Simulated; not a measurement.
The numbers below are computed, except where a source is named.
The niobium ion Nb3+, 38 electrons, occupied as [Ar] 3d10 4p6 4d2 4f2 (not the ground configuration).

Level of theory: scalar-relativistic Kohn-Sham, TASK exchange with Perdew-Wang LDA correlation, spin-polarised, spherical densities, finite nucleus; open shells are filled with parallel spins first (spin-orbit coupling, left out, can overturn this in heavy ions); meta-GGA in the generalised Kohn-Sham scheme; Fermi nuclear charge, rms radius 4.324 fm (a radial shooting solver on a logarithmic mesh with Libxc functionals).

Energy parts (hartree):
part                       energy
total                 -3811.01773
kinetic                3923.16705
electron-nucleus      -9114.33345
Hartree                1496.07911
exchange-correlation   -115.93045

Orbitals (lengths in bohr, moments of r in powers of bohr; <r^-3> diverges for s and p1/2; r(90%) holds 90 % of the orbital's charge):
| orbital | occ. | eigenvalue (hartree) | r(90%) | <r^-3> | <r> |
|---|---|---|---|---|---|
| 1s down | 1 | -694.8662 | 0.0647 | - | 0.03613 |
| 1s up | 1 | -694.8651 | 0.0647 | - | 0.03613 |
| 2s up | 1 | -99.50632 | 0.245 | - | 0.1582 |
| 2s down | 1 | -99.48892 | 0.245 | - | 0.1582 |
| 2p up | 3 | -89.03027 | 0.225 | 2345 | 0.1379 |
| 2p down | 3 | -89.01780 | 0.225 | 2345 | 0.1379 |
| 3s up | 1 | -18.45001 | 0.654 | - | 0.4427 |
| 3s down | 1 | -18.44213 | 0.654 | - | 0.4428 |
| 3p up | 3 | -14.99496 | 0.672 | 388.7 | 0.4448 |
| 3p down | 3 | -14.98543 | 0.672 | 388.5 | 0.4447 |
| 3d up | 5 | -9.32799 | 0.689 | 50.94 | 0.4308 |
| 3d down | 5 | -9.31082 | 0.688 | 50.94 | 0.4305 |
| 4p up | 3 | -3.01740 | 1.80 | 59.59 | 1.229 |
| 4p down | 3 | -2.90066 | 1.77 | 61.74 | 1.215 |
| 4d up | 2 | -1.58628 | 2.29 | 5.579 | 1.517 |
| 4f up | 2 | -0.47993 | 4.87 | 0.1503 | 3.104 |

The highest occupied level is 4f up at -13.060 eV. The electron density at the nucleus is 8.39e+04 e/bohr^3 (large components only). The spin density at the nucleus is -0.1368 e/bohr^3 (1s 0.1224, 2s -0.8149, 3s 0.5556). Spin moment in Bohr magnetons: 4. Summed over all electrons, <r^2> = 42.57 bohr^2, which gives a Langevin (diamagnetic) susceptibility term of -33.7 x 10^-6 cm^3/mol. The density falls to 0.001 e/bohr^3 at r = 4.59 bohr.

Run on one thread of a shared host, so times are rough (Intel(R) Xeon(R) Platinum 8375C CPU @ 2.90GHz): 0.21 s of CPU time, 0.21 s wall, 18 iterations on 2189 mesh points.

Empty levels of this run are not shown, since the potential may be unsettled where no density lies.
